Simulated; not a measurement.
Relaxation of H4Si3 (drawn as [SiH]1=[SiH][SiH2]1). Method: PBE/def2-TZVP, restricted.

Input:
```yaml
crystal:
  periodic: [false, false, false]
  atoms:
    - { symbol: Si, position_ang: [-0.8953, -0.9838, -0.0465] }
    - { symbol: Si, position_ang: [-0.6855, 1.1408, 0.0109] }
    - { symbol: Si, position_ang: [1.0805, -0.1073, 0.0243] }
    - { symbol: H, position_ang: [-1.7555, -2.1753, -0.0972] }
    - { symbol: H, position_ang: [-1.2961, 2.4784, 0.0284] }
    - { symbol: H, position_ang: [1.8083, -0.1447, -1.2529] }
    - { symbol: H, position_ang: [1.7437, -0.2081, 1.3329] }
basis:
  gaussian: { orbitals: def2-TZVP }
hamiltonian:
  xc: pbe
magnetization:
  spin_polarized: false
relax:
  f_tol: 0.004
  max_steps: 150
  escape_saddle: false
```

Output:

```
[...]
integrals: 0.05 GiB planned
932 factors; their error is unknown
mean field: 0.41 GiB planned
mean field evaluation 1: about -23679.5949 eV, gradient 3.2e1 eV
mean field evaluation 2: about -23675.0593 eV, gradient 4.8e1 eV
mean field evaluation 4: about -23683.5579 eV, gradient 2.6e0 eV
mean field evaluation 8: about -23683.5868 eV, gradient 1.5e-1 eV
mean field evaluation 16: about -23683.5698 eV, gradient 5.9e-5 eV
mean field -23683.56983378 eV, -870.3551380910 hartree, gradient 5.9e-5 eV, S^2 0.000000; 0 other end points of the search recorded, 0 dependent functions left out
the calculation of the forces begins
reference -23683.56987605 eV, -870.3551396446 hartree; 23, 23 occupied and 112, 112 virtual orbitals, 932 factors
relax step   1: F+E_penalty+E_count = -23683.56983378 eV  Δ(F+E_penalty+E_count) = +0.000e0 eV  max|allowed force component| = 1.896e0 eV/Å  Δτ_max = 0.0000 Å  (26 SCF iters, accepted)
these checks for a lower state are left out or cut short: starts, cluster_reference, orbital_swaps, neighbouring_geometries, increment
integrals: 0.05 GiB planned
932 factors; their error is unknown
mean field: 0.40 GiB planned
mean field -23684.01597923 eV, -870.3715336341 hartree, gradient 1.1e-5 eV, S^2 0.000000; 0 other end points of the search recorded, 0 dependent functions left out
the calculation of the forces begins
reference -23684.01602093 eV, -870.3715351664 hartree; 23, 23 occupied and 112, 112 virtual orbitals, 932 factors
relax step   2: F+E_penalty+E_count = -23684.01597923 eV  Δ(F+E_penalty+E_count) = -4.461e-1 eV  max|allowed force component| = 6.896e-1 eV/Å  Δτ_max = 0.1961 Å  (30 SCF iters, accepted)
these checks for a lower state are left out or cut short: starts, cluster_reference, orbital_swaps, neighbouring_geometries, increment
integrals: 0.05 GiB planned
932 factors; their error is unknown
mean field: 0.40 GiB planned
mean field -23684.04188165 eV, -870.3724855306 hartree, gradient 1.9e-5 eV, S^2 0.000000; 0 other end points of the search recorded, 0 dependent functions left out
the calculation of the forces begins
reference -23684.04192318 eV, -870.3724870567 hartree; 23, 23 occupied and 112, 112 virtual orbitals, 932 factors
relax step   3: F+E_penalty+E_count = -23684.04188165 eV  Δ(F+E_penalty+E_count) = -2.590e-2 eV  max|allowed force component| = 2.216e-1 eV/Å  Δτ_max = 0.0457 Å  (29 SCF iters, accepted)
these checks for a lower state are left out or cut short: starts, cluster_reference, orbital_swaps, neighbouring_geometries, increment
integrals: 0.05 GiB planned
932 factors; their error is unknown
mean field: 0.40 GiB planned
mean field evaluation 32: about -23684.0620 eV, gradient 2.9e-3 eV
mean field -23684.04358311 eV, -870.3725480580 hartree, gradient 2.0e-5 eV, S^2 0.000000; 0 other end points of the search recorded, 0 dependent functions left out
the calculation of the forces begins
reference -23684.04362453 eV, -870.3725495801 hartree; 23, 23 occupied and 112, 112 virtual orbitals, 932 factors
relax step   4: F+E_penalty+E_count = -23684.04358311 eV  Δ(F+E_penalty+E_count) = -1.701e-3 eV  max|allowed force component| = 1.312e-1 eV/Å  Δτ_max = 0.0252 Å  (29 SCF iters, accepted)
these checks for a lower state are left out or cut short: starts, cluster_reference, orbital_swaps, neighbouring_geometries, increment
integrals: 0.05 GiB planned
932 factors; their error is unknown
mean field: 0.40 GiB planned
mean field -23684.04421225 eV, -870.3725711783 hartree, gradient 2.0e-5 eV, S^2 0.000000; 0 other end points of the search recorded, 0 dependent functions left out
the calculation of the forces begins
reference -23684.04425363 eV, -870.3725726992 hartree; 23, 23 occupied and 112, 112 virtual orbitals, 932 factors
relax step   5: F+E_penalty+E_count = -23684.04421225 eV  Δ(F+E_penalty+E_count) = -6.291e-4 eV  max|allowed force component| = 7.971e-3 eV/Å  Δτ_max = 0.0081 Å  (30 SCF iters, accepted)
these checks for a lower state are left out or cut short: starts, cluster_reference, orbital_swaps, neighbouring_geometries, increment
integrals: 0.05 GiB planned
932 factors; their error is unknown
mean field: 0.40 GiB planned
mean field -23684.04421484 eV, -870.3725712736 hartree, gradient 3.5e-5 eV, S^2 0.000000; 0 other end points of the search recorded, 0 dependent functions left out
the calculation of the forces begins
reference -23684.04425622 eV, -870.3725727943 hartree; 23, 23 occupied and 112, 112 virtual orbitals, 932 factors
relax step   6: F+E_penalty+E_count = -23684.04421484 eV  Δ(F+E_penalty+E_count) = -2.593e-6 eV  max|allowed force component| = 6.287e-4 eV/Å  Δτ_max = 0.0007 Å  (19 SCF iters, accepted)
integrals: 0.05 GiB planned
932 factors; their error is unknown
mean field: 0.40 GiB planned
mean field evaluation 64: about -23684.0442 eV, gradient 1.2e-5 eV
mean field -23684.04421484 eV, -870.3725712736 hartree, gradient 3.5e-5 eV, S^2 0.000000; 1 other end points of the search recorded, 0 dependent functions left out
the calculation of the forces begins
reference -23684.04425622 eV, -870.3725727943 hartree; 23, 23 occupied and 112, 112 virtual orbitals, 932 factors
Total energy: -23684.04425622 eV, -870.3725727943 hartree
Atom 0 at    -1.016493    -0.965650    -0.049081 Å, force    -0.000041     0.000093     0.000004 eV/Å
Atom 1 at    -0.807947     1.146869     0.007946 Å, force    -0.000066    -0.000086    -0.000007 eV/Å
Atom 2 at     1.121238    -0.111368     0.025248 Å, force    -0.000629     0.000067    -0.000014 eV/Å
Atom 3 at    -1.889858    -2.184684    -0.100783 Å, force    -0.000076     0.000015    -0.000002 eV/Å
Atom 4 at    -1.426011     2.514039     0.026044 Å, force    -0.000074     0.000002    -0.000001 eV/Å
Atom 5 at     2.039712    -0.170008    -1.161393 Å, force     0.000456    -0.000031    -0.000535 eV/Å
Atom 6 at     1.979459    -0.229198     1.251919 Å, force     0.000429    -0.000060     0.000556 eV/Å
Dipole moment:    -0.098675     0.009801    -0.002223 e Å
```

Vibrations at the relaxed geometry, end of the output:

```
the calculation of the forces begins
reference -23684.04422323 eV, -870.3725715819 hartree; 23, 23 occupied and 112, 112 virtual orbitals, 932 factors
Total energy: -23684.04425622 eV, -870.3725727943 hartree
Atom 0 at    -1.016493    -0.965650    -0.049081 Å, force    -0.000044     0.000095     0.000004 eV/Å
Atom 1 at    -0.807947     1.146869     0.007946 Å, force    -0.000062    -0.000085    -0.000006 eV/Å
Atom 2 at     1.121238    -0.111368     0.025248 Å, force    -0.000629     0.000062    -0.000014 eV/Å
Atom 3 at    -1.889858    -2.184684    -0.100783 Å, force    -0.000074     0.000013    -0.000002 eV/Å
Atom 4 at    -1.426011     2.514039     0.026044 Å, force    -0.000076     0.000002    -0.000001 eV/Å
Atom 5 at     2.039712    -0.170009    -1.161393 Å, force     0.000456    -0.000030    -0.000536 eV/Å
Atom 6 at     1.979459    -0.229198     1.251919 Å, force     0.000429    -0.000058     0.000555 eV/Å
Dipole moment:    -0.098676     0.009801    -0.002223 e Å
Vibrations: 207.33 265.52 365.97 419.31 446.97 518.76 537.38 592.47 636.19 640.33 949.31 2112.37 2115.54 2118.65 2119.01 cm⁻¹, zero-point energy 0.870686 eV
```

Outcome: the intended bonds are there; minimum. Another start of this set ends 1.30 kcal/mol lower at this level ([Si]1[SiH2][SiH2]1; Cs). Bonds are judged by distance (1.2 times the sum of covalent radii, 1.32 for bridging hydrogen, 1.5 where pieces are held stiffly; atoms across a flat four-ring of two O, N, S or halogen bridges, and doubly bridged s-block atoms, are not joined).
